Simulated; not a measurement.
Reactions of CH7BOSi (`OCB[SiH3]`).

Program: an electronic-structure code. Geometries: PBE0-D4/def2-TZVP. ΔE: electronic, gas phase. CBS: MP2 limit from def2 TZ/QZ plus the TZ coupled-cluster correction, frozen cores. This one scheme is used for every species, atoms too. Open shells (•) are unrestricted, without spin–orbit coupling. Spin–orbit coupling would lower the free atoms: a little for B, C, O, Si. For Br outer-core shells are correlated without core-valence functions, so the limit isn't a true one: a few kJ/mol of doubt a bond, and 10 to 20 or more in all where bonds break to atoms. Scalar relativity is left out up to krypton. Each species was taken in one conformer, which may not be the lowest. Close contacts that the SMILES don't draw, and that count in the energies: O···B 1.68 Å in `BCO`.

| reaction | CCSD/CBS(def2) (kJ/mol) |
| --- | --- |
| `OCB[SiH3]` + `NC[SiH2]S` → `NC[SiH2]S[SiH3]` + `BCO` | -73 |
| `OCB[SiH3]` → B• + C• + 7 H• + O• + Si• | 3676 |
| `OCB[SiH3]` + `BO` → `BOB[SiH3]` + CH₃OH | -102 |
| `OCB[SiH3]` → `[CH2]` (triplet) + `OB[SiH3]` | 233 |
| `OCB[SiH3]` + HCl → `OCBCl` + SiH₄ | -121 |
| `OCB[SiH3]` + `O[SiH3]` → `[SiH3]BO[SiH3]` + CH₃OH | -132 |
| `OCB[SiH3]` + `FC[SiH3]` → `FC([SiH3])B[SiH3]` + CH₃OH | -15 |
| `OCB[SiH3]` → `CB[SiH2]O` | -183 |
| `OCB[SiH3]` + HBr → `OCBBr` + SiH₄ | -116 |
| `OCB[SiH3]` + `CSC=O` → `O=CS[SiH3]` + `CBCO` | -121 |

Q: Give the CCSD(T)/CBS values in the same order. (An estimate is asked.)

A: the program gave: -81, 3717, -100, 242, -122, -132, -21, -182, -118, -121 kJ/mol.

Largest T1 diagnostic: 0.017, for `O=CS[SiH3]`.

Wall times of runs on species here (2 to 14 atoms): PBE0-D4/def2-TZVP relaxation (22 runs), 0.65 s to 2 min each on 2 to 4 threads, plus one NVIDIA H100 GPU for one of the runs; PBE0-D4/def2-TZVP vibrational analysis (19 runs), 1.5 s to 3.1 min each on 2 threads. They ran on various AMD EPYC, Arm Neoverse and Intel Xeon processors (where recorded). Some hosts and some GPUs were shared with other jobs. The program was a development build.
